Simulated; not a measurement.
**Molecular dynamics of Ge2H6**

Input file:

```yaml
crystal:
  periodic: [false, false, false]
  atoms:
    - { symbol: Ge, position_ang: [-0.000276, -0.000182, -0.018217] }
    - { symbol: Ge, position_ang: [0.000732, 0.000197, 2.419424] }
    - { symbol: H, position_ang: [-1.434774, -0.236497, 2.960937] }
    - { symbol: H, position_ang: [0.922789, -1.124311, 2.962783] }
    - { symbol: H, position_ang: [0.513075, 1.361088, 2.962999] }
    - { symbol: H, position_ang: [1.440903, 0.197976, -0.560107] }
    - { symbol: H, position_ang: [-0.891916, 1.148418, -0.561968] }
    - { symbol: H, position_ang: [-0.548833, -1.346689, -0.562249] }
basis:
  gaussian: { orbitals: def2-SVP }
hamiltonian:
  xc: pbe
md:
  timestep: 0.5
  n_steps: 300
  ensemble: nvt_langevin
  temperature: 1500.0
  initial_velocities: maxwell_boltzmann
  seed: 396619
  friction: 0.5
```

Launched with:

```bash
$ dft run input.yaml --threads 1 --pin off --max-ram 2048MiB --backend cpu --events-out ev --progress --plain --runs-dir out
```

It starts from a relaxed structure.

Output, in part (one step line in 4, the closing report, with atoms numbered from 0):

```
md step     0: t =     0.00 fs  T =  1312.5 K  F+E_penalty+E_count = -113102.13623775 eV  E_kin = 1.357230 eV  (22 SCF iters)
md step     4: t =     2.00 fs  T =  2036.4 K  F+E_penalty+E_count = -113101.98224262 eV  E_kin = 2.105799 eV  (23 SCF iters)
md step     8: t =     4.00 fs  T =  1138.2 K  F+E_penalty+E_count = -113101.53966794 eV  E_kin = 1.176980 eV  (24 SCF iters)
md step    12: t =     6.00 fs  T =  1212.6 K  F+E_penalty+E_count = -113101.13235626 eV  E_kin = 1.253942 eV  (24 SCF iters)
md step    16: t =     8.00 fs  T =  1017.2 K  F+E_penalty+E_count = -113101.55207342 eV  E_kin = 1.051815 eV  (24 SCF iters)
md step    20: t =    10.00 fs  T =  1268.0 K  F+E_penalty+E_count = -113101.73544067 eV  E_kin = 1.311247 eV  (23 SCF iters)
md step    24: t =    12.00 fs  T =  1208.2 K  F+E_penalty+E_count = -113101.68001168 eV  E_kin = 1.249376 eV  (21 SCF iters)
md step    28: t =    14.00 fs  T =  2114.6 K  F+E_penalty+E_count = -113101.32686307 eV  E_kin = 2.186690 eV  (23 SCF iters)
md step    32: t =    16.00 fs  T =  1522.5 K  F+E_penalty+E_count = -113100.85155367 eV  E_kin = 1.574430 eV  (24 SCF iters)
md step    36: t =    18.00 fs  T =  1336.4 K  F+E_penalty+E_count = -113100.72049946 eV  E_kin = 1.381963 eV  (24 SCF iters)
md step    40: t =    20.00 fs  T =  2389.5 K  F+E_penalty+E_count = -113101.00047598 eV  E_kin = 2.470901 eV  (24 SCF iters)
md step    44: t =    22.00 fs  T =  1566.5 K  F+E_penalty+E_count = -113101.17883519 eV  E_kin = 1.619930 eV  (24 SCF iters)
md step    48: t =    24.00 fs  T =  1289.0 K  F+E_penalty+E_count = -113101.27609236 eV  E_kin = 1.332957 eV  (24 SCF iters)
md step    52: t =    26.00 fs  T =  1357.3 K  F+E_penalty+E_count = -113101.32272157 eV  E_kin = 1.403549 eV  (24 SCF iters)
md step    56: t =    28.00 fs  T =  1973.5 K  F+E_penalty+E_count = -113101.21797406 eV  E_kin = 2.040805 eV  (23 SCF iters)
md step    60: t =    30.00 fs  T =  1307.4 K  F+E_penalty+E_count = -113101.26542628 eV  E_kin = 1.351926 eV  (24 SCF iters)
md step    64: t =    32.00 fs  T =  1130.9 K  F+E_penalty+E_count = -113101.31324790 eV  E_kin = 1.169451 eV  (24 SCF iters)
md step    68: t =    34.00 fs  T =  1325.3 K  F+E_penalty+E_count = -113101.32326871 eV  E_kin = 1.370425 eV  (23 SCF iters)
md step    72: t =    36.00 fs  T =  1228.3 K  F+E_penalty+E_count = -113101.39703956 eV  E_kin = 1.270195 eV  (23 SCF iters)
md step    76: t =    38.00 fs  T =  1787.3 K  F+E_penalty+E_count = -113101.39749914 eV  E_kin = 1.848172 eV  (24 SCF iters)
md step    80: t =    40.00 fs  T =   928.9 K  F+E_penalty+E_count = -113101.51702056 eV  E_kin = 0.960603 eV  (23 SCF iters)
md step    84: t =    42.00 fs  T =  1617.6 K  F+E_penalty+E_count = -113101.36587104 eV  E_kin = 1.672738 eV  (23 SCF iters)
md step    88: t =    44.00 fs  T =  1726.2 K  F+E_penalty+E_count = -113101.17827313 eV  E_kin = 1.785054 eV  (23 SCF iters)
md step    92: t =    46.00 fs  T =  1617.2 K  F+E_penalty+E_count = -113101.13307222 eV  E_kin = 1.672355 eV  (24 SCF iters)
md step    96: t =    48.00 fs  T =  2053.7 K  F+E_penalty+E_count = -113101.25897730 eV  E_kin = 2.123685 eV  (24 SCF iters)
md step   100: t =    50.00 fs  T =  1319.6 K  F+E_penalty+E_count = -113101.40137403 eV  E_kin = 1.364596 eV  (23 SCF iters)
md step   104: t =    52.00 fs  T =  1796.9 K  F+E_penalty+E_count = -113101.24618400 eV  E_kin = 1.858098 eV  (23 SCF iters)
md step   108: t =    54.00 fs  T =  1185.0 K  F+E_penalty+E_count = -113101.00991047 eV  E_kin = 1.225371 eV  (23 SCF iters)
md step   112: t =    56.00 fs  T =  1884.0 K  F+E_penalty+E_count = -113100.93595374 eV  E_kin = 1.948233 eV  (24 SCF iters)
md step   116: t =    58.00 fs  T =  1235.7 K  F+E_penalty+E_count = -113101.09200607 eV  E_kin = 1.277771 eV  (24 SCF iters)
md step   120: t =    60.00 fs  T =   780.2 K  F+E_penalty+E_count = -113101.36469351 eV  E_kin = 0.806800 eV  (24 SCF iters)
md step   124: t =    62.00 fs  T =  1160.3 K  F+E_penalty+E_count = -113101.31743611 eV  E_kin = 1.199855 eV  (24 SCF iters)
md step   128: t =    64.00 fs  T =   774.3 K  F+E_penalty+E_count = -113101.33464648 eV  E_kin = 0.800731 eV  (24 SCF iters)
md step   132: t =    66.00 fs  T =   675.5 K  F+E_penalty+E_count = -113101.45910837 eV  E_kin = 0.698477 eV  (24 SCF iters)
md step   136: t =    68.00 fs  T =   855.9 K  F+E_penalty+E_count = -113101.52089899 eV  E_kin = 0.885077 eV  (23 SCF iters)
md step   140: t =    70.00 fs  T =   829.4 K  F+E_penalty+E_count = -113101.43295959 eV  E_kin = 0.857694 eV  (23 SCF iters)
md step   144: t =    72.00 fs  T =  1678.1 K  F+E_penalty+E_count = -113101.52828317 eV  E_kin = 1.735241 eV  (23 SCF iters)
md step   148: t =    74.00 fs  T =  1155.0 K  F+E_penalty+E_count = -113101.67817684 eV  E_kin = 1.194366 eV  (21 SCF iters)
md step   152: t =    76.00 fs  T =  1905.0 K  F+E_penalty+E_count = -113101.50460929 eV  E_kin = 1.969943 eV  (24 SCF iters)
md step   156: t =    78.00 fs  T =  1654.3 K  F+E_penalty+E_count = -113100.90600788 eV  E_kin = 1.710645 eV  (24 SCF iters)
md step   160: t =    80.00 fs  T =  1238.5 K  F+E_penalty+E_count = -113100.85548930 eV  E_kin = 1.280740 eV  (24 SCF iters)
md step   164: t =    82.00 fs  T =  1622.9 K  F+E_penalty+E_count = -113100.95176760 eV  E_kin = 1.678236 eV  (25 SCF iters)
md step   168: t =    84.00 fs  T =  2277.2 K  F+E_penalty+E_count = -113101.00168376 eV  E_kin = 2.354781 eV  (23 SCF iters)
md step   172: t =    86.00 fs  T =  2343.7 K  F+E_penalty+E_count = -113100.75967278 eV  E_kin = 2.423569 eV  (23 SCF iters)
md step   176: t =    88.00 fs  T =  1650.3 K  F+E_penalty+E_count = -113100.40551338 eV  E_kin = 1.706551 eV  (24 SCF iters)
md step   180: t =    90.00 fs  T =  1826.2 K  F+E_penalty+E_count = -113100.45579660 eV  E_kin = 1.888410 eV  (24 SCF iters)
md step   184: t =    92.00 fs  T =  2238.7 K  F+E_penalty+E_count = -113100.59869904 eV  E_kin = 2.314948 eV  (24 SCF iters)
md step   188: t =    94.00 fs  T =  1842.9 K  F+E_penalty+E_count = -113100.81762345 eV  E_kin = 1.905660 eV  (23 SCF iters)
md step   192: t =    96.00 fs  T =  1586.8 K  F+E_penalty+E_count = -113100.98389424 eV  E_kin = 1.640917 eV  (23 SCF iters)
md step   196: t =    98.00 fs  T =  1312.8 K  F+E_penalty+E_count = -113100.87805404 eV  E_kin = 1.357567 eV  (24 SCF iters)
md step   200: t =   100.00 fs  T =  2405.9 K  F+E_penalty+E_count = -113100.79096768 eV  E_kin = 2.487917 eV  (24 SCF iters)
md step   204: t =   102.00 fs  T =  2146.4 K  F+E_penalty+E_count = -113100.56198517 eV  E_kin = 2.219586 eV  (24 SCF iters)
md step   208: t =   104.00 fs  T =  1547.1 K  F+E_penalty+E_count = -113100.64077646 eV  E_kin = 1.599848 eV  (24 SCF iters)
md step   212: t =   106.00 fs  T =  1659.3 K  F+E_penalty+E_count = -113100.90840165 eV  E_kin = 1.715867 eV  (24 SCF iters)
md step   216: t =   108.00 fs  T =  1290.9 K  F+E_penalty+E_count = -113101.08476578 eV  E_kin = 1.334868 eV  (24 SCF iters)
md step   220: t =   110.00 fs  T =  1165.7 K  F+E_penalty+E_count = -113101.14446264 eV  E_kin = 1.205440 eV  (23 SCF iters)
md step   224: t =   112.00 fs  T =  1704.8 K  F+E_penalty+E_count = -113100.91910621 eV  E_kin = 1.762850 eV  (24 SCF iters)
md step   228: t =   114.00 fs  T =  1080.2 K  F+E_penalty+E_count = -113100.79231985 eV  E_kin = 1.117029 eV  (25 SCF iters)
md step   232: t =   116.00 fs  T =   968.0 K  F+E_penalty+E_count = -113100.69219033 eV  E_kin = 1.001024 eV  (24 SCF iters)
md step   236: t =   118.00 fs  T =  1133.6 K  F+E_penalty+E_count = -113100.77653558 eV  E_kin = 1.172194 eV  (24 SCF iters)
md step   240: t =   120.00 fs  T =  1883.4 K  F+E_penalty+E_count = -113100.88311495 eV  E_kin = 1.947589 eV  (24 SCF iters)
md step   244: t =   122.00 fs  T =  1771.9 K  F+E_penalty+E_count = -113100.94466977 eV  E_kin = 1.832272 eV  (24 SCF iters)
md step   248: t =   124.00 fs  T =  1167.3 K  F+E_penalty+E_count = -113101.05929153 eV  E_kin = 1.207092 eV  (22 SCF iters)
md step   252: t =   126.00 fs  T =  1338.7 K  F+E_penalty+E_count = -113100.96909143 eV  E_kin = 1.384278 eV  (24 SCF iters)
md step   256: t =   128.00 fs  T =  1158.7 K  F+E_penalty+E_count = -113100.87802414 eV  E_kin = 1.198154 eV  (24 SCF iters)
md step   260: t =   130.00 fs  T =  1567.5 K  F+E_penalty+E_count = -113101.02262192 eV  E_kin = 1.620903 eV  (24 SCF iters)
md step   264: t =   132.00 fs  T =  2005.8 K  F+E_penalty+E_count = -113100.98083979 eV  E_kin = 2.074197 eV  (23 SCF iters)
md step   268: t =   134.00 fs  T =  1126.5 K  F+E_penalty+E_count = -113101.04083761 eV  E_kin = 1.164840 eV  (24 SCF iters)
md step   272: t =   136.00 fs  T =  1273.2 K  F+E_penalty+E_count = -113101.03200875 eV  E_kin = 1.316617 eV  (24 SCF iters)
md step   276: t =   138.00 fs  T =  1330.6 K  F+E_penalty+E_count = -113101.08759082 eV  E_kin = 1.375959 eV  (24 SCF iters)
md step   280: t =   140.00 fs  T =  2070.1 K  F+E_penalty+E_count = -113101.17486102 eV  E_kin = 2.140696 eV  (24 SCF iters)
md step   284: t =   142.00 fs  T =  1394.0 K  F+E_penalty+E_count = -113101.17315829 eV  E_kin = 1.441539 eV  (22 SCF iters)
md step   288: t =   144.00 fs  T =  1071.2 K  F+E_penalty+E_count = -113101.18739753 eV  E_kin = 1.107664 eV  (22 SCF iters)
md step   292: t =   146.00 fs  T =  1141.2 K  F+E_penalty+E_count = -113101.16188075 eV  E_kin = 1.180080 eV  (24 SCF iters)
md step   296: t =   148.00 fs  T =  1334.6 K  F+E_penalty+E_count = -113101.19882431 eV  E_kin = 1.380045 eV  (23 SCF iters)
md step   300: t =   150.00 fs  T =   994.7 K  F+E_penalty+E_count = -113101.30383901 eV  E_kin = 1.028642 eV  (24 SCF iters)
Total energy: -113101.30387637 eV, -4156.3962546392 hartree
Atom 0 at     0.100090     0.013176     0.014833 Å, force     2.334162     0.311032    -1.587973 eV/Å
Atom 1 at     0.053212     0.207069     2.349030 Å, force    -0.143863    -1.159757     1.970414 eV/Å
Atom 2 at    -1.183640    -0.822550     2.358320 Å, force     0.425079     0.379081     0.487351 eV/Å
Atom 3 at     1.168164    -0.348735     3.505180 Å, force    -0.936393     0.501396    -1.515951 eV/Å
Atom 4 at    -0.490420     1.524384     2.890418 Å, force    -0.073770     0.458669     0.139002 eV/Å
Atom 5 at     1.509853     0.571408    -0.760491 Å, force    -1.299676    -0.854245     0.729854 eV/Å
Atom 6 at    -0.986940     0.641831    -0.812740 Å, force    -0.769318     0.773843    -0.057687 eV/Å
Atom 7 at    -0.300861    -1.461174    -0.169890 Å, force     0.463779    -0.410020    -0.165010 eV/Å
Dipole moment:     0.027246     0.051155     0.026269 e Å
```

All steps were run. A run of 0.15 ps of so small a system gives no equilibrium averages. The friction is so strong that the motion is overdamped, so the time scale means little.

The same pairs are bonded in the first frame and the last. Pairs count as bonded within 1.25 times the sum of covalent radii (0.12 Å more for H–H).

Last frame:

```xyz
8
Properties=species:S:1:pos:R:3
Ge 0.100 0.013 0.015
Ge 0.053 0.207 2.349
H -1.184 -0.823 2.358
H 1.168 -0.349 3.505
H -0.490 1.524 2.890
H 1.510 0.571 -0.760
H -0.987 0.642 -0.813
H -0.301 -1.461 -0.170
```

The run took 12 min on 1 thread of Arm Neoverse V1, on a shared host, peak memory 0.12 GiB.
